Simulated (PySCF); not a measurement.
**Spin-rotation constants: `[O+]#[C-]->[Cu][Br]`, CBrCuO**

Geometry:
```
atom   x (Å)   y (Å)   z (Å)
 Cu1  -0.013   0.010  -0.630
  C2  -0.002   0.005   1.147
  O3   0.022  -0.020   2.283
 Br4  -0.007   0.006  -2.799
```

Method used: GIAO KT1/def2-SVP (def2-TZVP on Cu) magnetisability, rotational g tensor and spin-rotation constants, non-relativistic, gas phase in PySCF 2.14.0. Geometry: GFN2-xTB.

The calculation is non-relativistic, which matters for the atoms heavier than Zn.

Problem. Give the nuclear spin-rotation constants along the inertial axes (H = +C I·J) beside the isotropic shieldings.

Solution. Rotational constants –, 1.0482, 1.0482 GHz. A star marks the isotopologue with that one atom substituted, in its own axes.
```csv
atom,isotope,Caa (kHz),Cbb (kHz),Ccc (kHz),mean (kHz),σ (ppm)
Cu1,63Cu,–,4.498,4.498,4.498,630.0
Br4,79Br,–,1.202,1.202,1.202,2621.7
C2,13C*,–,0.484,0.484,0.484,55.7
O3,17O*,–,-0.458,-0.458,-0.458,31.8
```
For the geometry as given, no vibrational averaging.

Run time: the PySCF run behind this (4 atoms in its input) took 14 s on one thread of Arm Neoverse V1, with a peak memory of 0.99 GiB. The host was shared with other jobs.
